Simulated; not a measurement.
Results of a calculation; reference values are marked as such.
Species: Kr XXXIII. Configuration: [He] 2s2 (the NIST ground configuration).

Code: a radial shooting solver on a logarithmic mesh with Libxc functionals. Model: Dirac Kohn-Sham, LDA (Slater exchange, Perdew-Zunger correlation), spin-unpolarised, spherical densities, finite nucleus; Fermi nuclear charge, rms radius 4.1884 fm.

Energy parts (eV):
| part | energy |
|---|---|
| total | -43263.274 |
| kinetic | 44873.842 |
| electron-nucleus | -89758.417 |
| Hartree | 2343.029 |
| exchange-correlation | -721.729 |

Orbitals (lengths in bohr, moments of r in powers of bohr; <r^-3> diverges for s and p1/2):
orbital  occ.  eigenvalue (eV)      <r>  <r^-3>  small-component weight
1s1/2       2        -16668.96  0.04130       -                1.72e-02
2s1/2       2        -3909.775   0.1698       -                4.00e-03
2p1/2       0        -3829.355   0.1429       -                3.96e-03
2p3/2       0        -3762.729   0.1463    1737                3.88e-03
3s1/2       0        -1671.752   0.3919       -                1.70e-03
3d3/2       0        -1606.787   0.3146   95.49                1.64e-03
3d5/2       0        -1601.194   0.3163   91.99                1.63e-03

The highest occupied level is 2s1/2 at -3909.8 eV. The electron density at the nucleus is 4.945e+04 e/bohr^3. Summed over all electrons, <r^2> = 0.07218 bohr^2, which gives a Langevin (diamagnetic) susceptibility term of -0.0572 x 10^-6 cm^3/mol.

The calculation behind this took 0.03 s on one thread (processor not recorded).
